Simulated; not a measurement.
Results of a calculation; reference values are marked as such.
Ionisation ladder of radium, from Ra46+ to Ra71+ (ions without a valid solution omitted). Each ion is in the ground configuration listed by NIST, and IE = E(next ion) - E(this ion). Level of theory: scalar-relativistic Kohn-Sham, SCAN, spin-polarised, spherical densities, finite nucleus; open shells are filled with parallel spins first (spin-orbit coupling, left out, can overturn this in heavy ions); meta-GGA in the generalised Kohn-Sham scheme; Fermi nuclear charge, rms radius 5.7211 fm (a radial shooting solver on a logarithmic mesh with Libxc functionals).

| species | configuration | E (hartree) | IE, Delta-SCF (eV) | -e(HOMO) (eV) | HOMO | IE, NIST (eV) | kind | error (eV) |
|---|---|---|---|---|---|---|---|---|
| Ra46+ | [Kr] 4d6 | -23541.7803 | 2489.4 | 2458.4 | 4d down | 2477 | theory | +12.4 |
| Ra47+ | [Kr] 4d5 | -23450.2966 | 2578.4 | 2546.3 | 4d up | 2544 | theory | +34.4 |
| Ra48+ | [Kr] 4d4 | -23355.5436 | 2646.3 | 2614.0 | 4d up | 2662 | theory | -15.7 |
| Ra49+ | [Kr] 4d3 | -23258.2954 | 2714.4 | 2682.1 | 4d up | 2731 | theory | -16.6 |
| Ra50+ | [Kr] 4d2 | -23158.5419 | 2782.7 | 2750.3 | 4d up | 2806 | theory | -23.3 |
| Ra51+ | [Kr] 4d1 | -23056.2788 | 2851.2 | 2818.7 | 4d up | 2876 | theory | -24.8 |
| Ra52+ | [Kr] | -22951.4992 | 3227.1 | 3196.1 | 4p | 3155 | theory | +72.1 |
| Ra53+ | [Ar] 3d10 4s2 4p5 | -22832.9040 | 3293.7 | 3263.0 | 4p down | 3224 | theory | +69.7 |
| Ra56+ | [Ar] 3d10 4s2 4p2 | -22461.6208 | 3518.5 | 3487.1 | 4p up | 3682 | theory | -163.5 |
| Ra57+ | [Ar] 3d10 4s2 4p1 | -22332.3168 | 3584.9 | 3554.4 | 4p up | 3762 | theory | -177.1 |
| Ra60+ | [Ar] 3d10 | -21905.6266 | 6637.5 | 6563.2 | 3d | 6565 | theory | +72.5 |
| Ra61+ | [Ar] 3d9 | -21661.7023 | 6795.3 | 6720.6 | 3d down | 6718 | theory | +77.3 |
| Ra62+ | [Ar] 3d8 | -21411.9813 | 6953.3 | 6878.5 | 3d down | 6881 | theory | +72.3 |
| Ra63+ | [Ar] 3d7 | -21156.4509 | 7111.5 | 7036.6 | 3d down | 7056 | theory | +55.5 |
| Ra64+ | [Ar] 3d6 | -20895.1063 | 7269.7 | 7194.9 | 3d down | 7222 | theory | +47.7 |
| Ra65+ | [Ar] 3d5 | -20627.9499 | 7489.7 | 7411.4 | 3d up | 7380 | theory | +109.7 |
| Ra66+ | [Ar] 3d4 | -20352.7070 | 7655.6 | 7576.9 | 3d up | 7720 | theory | -64.4 |
| Ra67+ | [Ar] 3d3 | -20071.3680 | 7821.8 | 7742.9 | 3d up | 7890 | theory | -68.2 |
| Ra68+ | [Ar] 3d2 | -19783.9233 | 7987.9 | 7909.0 | 3d up | 8080 | theory | -92.1 |
| Ra69+ | [Ar] 3d1 | -19490.3720 | 8153.9 | 8075.1 | 3d up | 8250 | theory | -96.1 |
| Ra70+ | [Ar] | -19190.7200 | 8968.2 | 8901.4 | 3p | 8730 | theory | +238.2 |
| Ra71+ | [Ne] 3s2 3p5 | -18861.1443 | 9113.6 | 9047.6 | 3p down | 8880 | theory | +233.6 |

Reference values: NIST Atomic Spectra Database (exp. = measured, semi-emp. = semi-empirical, theory = theoretical value adopted there). The ionisation energy per charge of the ion left behind rises most, in proportion, at Ra60+ ([Ar] 3d10), from 61.808 to 108.81 eV. Open shells are spherical and high-spin; term and fine-structure splittings are not resolved. Spin-orbit splitting is averaged out at the scalar-relativistic level.

Time and hardware: 25 timed runs behind this needed 0.1 to 1.4 s of wall time each (median 0.13 s), on one thread (processor not recorded).
